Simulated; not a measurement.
Results of a calculation; reference values are marked as such.
Hs12+, 96 electrons, occupied as [Hg] 5f14 6p2 (not the ground configuration). Level of theory: scalar-relativistic Kohn-Sham, BLYP, spin-polarised, spherical densities, finite nucleus; open shells are filled with parallel spins first (spin-orbit coupling, left out, can overturn this in heavy ions); Fermi nuclear charge, rms radius 5.97 fm (estimated from 0.836 A^(1/3) + 0.57 fm) (a radial shooting solver on a logarithmic mesh with Libxc functionals).

X-ray form factor f0, the Fourier transform of the density (f0(0) = 96):

| sin(theta)/lambda (1/angstrom) | f0 (electrons) |
|---|---|
| 0.05 | 95.546 |
| 0.1 | 94.212 |
| 0.15 | 92.081 |
| 0.2 | 89.279 |
| 0.25 | 85.961 |
| 0.3 | 82.291 |
| 0.4 | 74.512 |
| 0.5 | 66.959 |
| 0.6 | 60.218 |
| 0.8 | 49.728 |
| 1 | 42.493 |
| 1.25 | 36.125 |
| 1.5 | 31.208 |
| 2 | 23.318 |

Time and hardware: the calculation behind this took 0.74 s on one thread (processor not recorded).
